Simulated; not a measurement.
`[SiH3][Si]1(P)CC1` + `NC[SiH3]` → `[SiH3]CN[SiH3]` + `P[SiH]1CC1`  (cleavage of the Si–Si bond)

Computed with an electronic-structure code on PBE0-D4/def2-TZVP structures; ΔE is electronic, products minus reactants. CCSD(T)/CBS is the MP2 limit (def2-TZVPP, def2-QZVPP) plus CCSD(T) − MP2 in def2-TZVPP, frozen cores. DFT in def2-TZVPP. B3LYP here is the variant with VWN-RPA as its local correlation; programs differ in this. HSE06 is defined as in plane-wave codes. Each species was taken in one conformer, which may not be the lowest.

`[SiH3][Si]1(P)CC1`:

Cartesian coordinates in Å:
```
Si 1.943 1.114 0.484
Si 0.138 -0.145 -0.247
P 0.506 -1.606 -1.915
C -1.303 -0.357 0.911
C -1.535 0.671 -0.203
H 1.451 2.060 1.522
H 2.999 0.252 1.082
H 2.550 1.888 -0.632
H -0.814 -2.128 -1.839
H 1.047 -2.616 -1.073
H -1.880 -1.274 0.852
H -1.229 0.030 1.922
H -1.613 1.710 0.100
H -2.261 0.402 -0.964
```

`NC[SiH3]`:

```xyz
10

N     0.614    0.350   -1.339
C     0.676    0.192    0.110
Si   -1.033   -0.210    0.792
H     0.328   -0.513   -1.784
H     1.518    0.597   -1.721
H     0.984    1.144    0.555
H     1.398   -0.561    0.465
H    -1.572   -1.413    0.097
H    -1.971    0.921    0.578
H    -0.943   -0.507    2.248
```

`[SiH3]CN[SiH3]`:

Cartesian coordinates in Å:
```
Si -1.182 -1.523 1.005
C -0.763 -0.080 -0.135
N 0.676 0.048 -0.302
Si 1.435 1.534 -0.710
H -0.688 -1.258 2.381
H -2.651 -1.759 1.041
H -0.510 -2.748 0.487
H -1.306 -0.179 -1.087
H -1.149 0.832 0.335
H 1.134 -0.809 -0.570
H 2.902 1.302 -0.700
H 1.052 2.555 0.301
H 1.050 2.084 -2.046
```

`P[SiH]1CC1`:

Cartesian coordinates in Å:
```
P -1.946 0.933 -0.703
Si -0.199 0.279 0.519
C 0.631 -1.295 0.004
C 1.387 -0.017 -0.392
H -1.903 2.285 -0.268
H -2.920 0.563 0.264
H -0.110 0.668 1.946
H 0.205 -1.876 -0.808
H 1.093 -1.914 0.767
H 2.324 0.168 0.123
H 1.437 0.207 -1.452
```

```json
{"level": "LDA (SPW92)", "ΔE (kJ/mol)": "-26.9", "difference from CCSD(T)/CBS": "8.0"}
{"level": "revPBE-D4", "ΔE (kJ/mol)": "-20.0", "difference from CCSD(T)/CBS": "14.9"}
{"level": "B97M-V", "ΔE (kJ/mol)": "-30.3", "difference from CCSD(T)/CBS": "4.6"}
{"level": "B3LYP-D4", "ΔE (kJ/mol)": "-35.9", "difference from CCSD(T)/CBS": "-1.0"}
{"level": "r2SCANh-D4", "ΔE (kJ/mol)": "-31.3", "difference from CCSD(T)/CBS": "3.6"}
{"level": "HSE06-D4", "ΔE (kJ/mol)": "-23.3", "difference from CCSD(T)/CBS": "11.6"}
{"level": "CAM-B3LYP-D4", "ΔE (kJ/mol)": "-42.8", "difference from CCSD(T)/CBS": "-7.9"}
{"level": "PBE", "ΔE (kJ/mol)": "-20.0", "difference from CCSD(T)/CBS": "14.9"}
{"level": "r2SCAN", "ΔE (kJ/mol)": "-30.9", "difference from CCSD(T)/CBS": "4.0"}
{"level": "r2SCANh", "ΔE (kJ/mol)": "-32.0", "difference from CCSD(T)/CBS": "2.9"}
{"level": "LC-ωPBE", "ΔE (kJ/mol)": "-33.5", "difference from CCSD(T)/CBS": "1.4"}
{"level": "RPA@PBE/def2-TZVPP", "ΔE (kJ/mol)": "-35.0", "difference from CCSD(T)/CBS": "-0.1"}
{"level": "CCSD(T)/def2-SVP", "ΔE (kJ/mol)": "-34.1", "difference from CCSD(T)/CBS": "0.8"}
{"level": "CCSD(T)/def2-TZVPP", "ΔE (kJ/mol)": "-34.4", "difference from CCSD(T)/CBS": "0.5"}
{"level": "HF/def2-QZVPP", "ΔE (kJ/mol)": "-54.5", "difference from CCSD(T)/CBS": "-19.6"}
{"level": "MP2/CBS(def2)", "ΔE (kJ/mol)": "-40.3", "difference from CCSD(T)/CBS": "-5.4"}
{"level": "CCSD(T)/CBS", "ΔE (kJ/mol)": "-34.9", "difference from CCSD(T)/CBS": "0"}
```

Problem. What do rigid-rotor, harmonic-oscillator terms from PBE0-D4/def2-TZVP frequencies (298.15 K, 1 bar) make of the CCSD(T)/CBS value? (Estimate.)

Solution. The calculation gave: ΔZPE = -6.5 kJ/mol, ΔH = -42.8 kJ/mol, ΔS = -6 J/(mol·K), ΔG = -41.1 kJ/mol.

Largest T1 diagnostic among the species: 0.013.

Leaving LDA and LC-ωPBE aside and taking each functional with its dispersion term where it has one, the values, not all of them listed here, spread over 24.3 kJ/mol, from CAM-B3LYP-D4 to PBE-D4. LDA lies −6.9 kJ/mol from PBE without D4. From PBE to PBE0 (25 % exact exchange), in def2-TZVPP and without D4, ΔE moves by −5.1 kJ/mol. In def2-TZVPP, CCSD(T) changes the Hartree–Fock value by +18.7 kJ/mol (the triples alone add +3.4 kJ/mol) and MP2 changes it by +13.3 kJ/mol.

CCSD(T)/CBS has its own doubt, a few kJ/mol and more with outer-core shells, so smaller differences from it don't rank the levels.

Wall-clock times of runs on species here (10 to 14 atoms): revPBE-D4/def2-TZVPP single point (4 runs), 1.6 to 3.2 s each; LC-wPBE/def2-TZVPP single point (4 runs), 2 to 4.1 s each; CCSD(T)/def2-SVP single point (4 runs), 1.5 to 4.4 s each; B3LYP-D4/def2-TZVPP single point (4 runs), 3.2 to 7.5 s each; PBE0-D4/def2-TZVP relaxation (4 runs), 18 to 33 s each; PBE0-D4/def2-TZVP vibrational analysis (4 runs), 81 s to 3.8 min each. They ran on 2 to 4 threads of various Arm Neoverse and Intel Xeon processors. The hosts were shared with other jobs. The program was a development build.
